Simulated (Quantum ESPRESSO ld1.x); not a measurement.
Values are calculated unless marked as measured or tabulated.
Md XLVI, configuration [Kr] 4d10 4f9 5s1 (not the ground configuration).

Level of theory: scalar-relativistic Kohn-Sham, LDA (Slater exchange, VWN5 correlation), spin-polarised, spherical densities, point nucleus; open shells are filled with parallel spins first (ld1.x of Quantum ESPRESSO 7.5).

Energy parts (hartree):
total: -34420.331
kinetic: 42819.811
electron-nucleus: -85224.596
Hartree: 8450.863
exchange-correlation: -466.409

Orbitals (lengths in bohr, moments of r in powers of bohr):
| orbital | occ. | eigenvalue (hartree) | <r> | <r^2> |
|---|---|---|---|---|
| 1s up | 1 | -5456.21 | 0.01177 | 0.0001978 |
| 1s down | 1 | -5456.18 | 0.01177 | 0.0001978 |
| 2s up | 1 | -1114.00 | 0.04940 | 0.002918 |
| 2s down | 1 | -1113.97 | 0.04939 | 0.002918 |
| 2p up | 3 | -902.677 | 0.04750 | 0.002774 |
| 2p down | 3 | -902.643 | 0.04750 | 0.002773 |
| 3s up | 1 | -339.112 | 0.1276 | 0.01867 |
| 3s down | 1 | -338.794 | 0.1275 | 0.01865 |
| 3p up | 3 | -281.609 | 0.1341 | 0.02088 |
| 3p down | 3 | -281.263 | 0.1340 | 0.02085 |
| 3d up | 5 | -239.607 | 0.1225 | 0.01749 |
| 3d down | 5 | -239.326 | 0.1224 | 0.01746 |
| 4s up | 1 | -136.141 | 0.2673 | 0.08056 |
| 4s down | 1 | -135.685 | 0.2675 | 0.08064 |
| 4p up | 3 | -116.652 | 0.2892 | 0.09477 |
| 4p down | 3 | -116.228 | 0.2894 | 0.09489 |
| 4d up | 5 | -100.327 | 0.2933 | 0.09854 |
| 4d down | 5 | -99.9041 | 0.2936 | 0.09870 |
| 4f up | 7 | -84.8377 | 0.2742 | 0.08579 |
| 4f down | 2 | -84.3515 | 0.2746 | 0.08604 |
| 5s up | 1 | -71.3766 | 0.4867 | 0.2642 |
| 5s down | 0 | -71.0231 | 0.4871 | 0.2647 |
| 5p up | 0 | -63.4743 | 0.5255 | 0.3091 |
| 5p down | 0 | -63.1355 | 0.5263 | 0.3101 |
| 6s up | 0 | -44.2023 | 0.7727 | 0.6648 |
| 6s down | 0 | -44.0238 | 0.7753 | 0.6693 |

The highest occupied level is 5s up at -1942.3 eV. Summed over all electrons, <r^2> = 3.113 bohr^2, which gives a Langevin (diamagnetic) susceptibility term of -2.47 x 10^-6 cm^3/mol. Spin moment in Bohr magnetons: 6.

Run on one thread of a shared host, so times are rough (Intel(R) Xeon(R) Processor @ 2.60GHz): 0.95 s of CPU time, 0.98 s wall, 28 iterations on 2153 mesh points.
